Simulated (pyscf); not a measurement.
Single points on ωB97X-D3(BJ)/def2-SVP structures (PySCF, gas phase). Correlated levels are frozen-core, on RHF or UHF. ΔMP2 is the change of the MP2 total energy from the triple- to the quadruple-zeta basis. Singlets are restricted, triplets unrestricted.

Singlet (Å):
```xyz
6

F      1.5915     0.4845    -1.2159
C      0.6242     0.6988    -0.3799
C      0.6786    -0.4540     0.6263
F     -0.5652    -0.7053     1.0760
F      1.2044    -1.5937     0.1230
H      1.3119    -0.1006     1.4701
```

Triplet (Å):
```xyz
6

F      1.6542     1.5659     0.3664
C      0.6465     1.1775    -0.3690
C     -0.1139    -0.0739    -0.0596
F     -1.4148     0.0826    -0.3761
F      0.3535    -1.1366    -0.7636
H     -0.0129    -0.3012     1.0200
```

Q: For these two minima of F–C:–CH(F)–F, which spin state lies lower at CCSD(T)/def2-TZVPP + ΔMP2(QZVPP), and by how much (electronic energies)?

A: The singlet, by 67.1 kJ/mol. Zero-point energy shifts E(triplet) − E(singlet) by +0.9 kJ/mol. F–C:–CH(F)–F [singlet] lies 216.5 kJ/mol over its isomer F–CH=C(F)–F, and others may lie lower still (electronic energy, ωB97M-D3(BJ)). 

E(triplet) − E(singlet) by level (kJ/mol):

| level | gap |
|---|---|
| ωB97X-D3(BJ)/def2-TZVP | +63.3 |
| PBE/def2-TZVP | +40.1 |
| r²SCAN/def2-TZVP | +17.6 |
| B3LYP-D3(BJ)/def2-TZVP | +50.9 |
| PBE0-D3(BJ)/def2-TZVP | +32.5 |
| M06-2X/def2-TZVP | +52.0 |
| ωB97M-D3(BJ)/def2-TZVP | +73.6 |
| HF/def2-TZVP | -23.0 |
| MP2/def2-QZVPP | +55.4 |
| CCSD/def2-TZVPP | +56.1 |
| CCSD(T)/def2-TZVPP | +62.9 |
| CCSD(T)/def2-TZVPP + ΔMP2(QZVPP) | +67.1 |

The triplet is the lowest one reached from the SCF start used. A restricted singlet here is unstable towards spin polarisation, as is usual where a triplet lies low; its energy is less safe. The CCSD(T) − MP2 part came from the unnamed code, without density fitting, on the same reference.
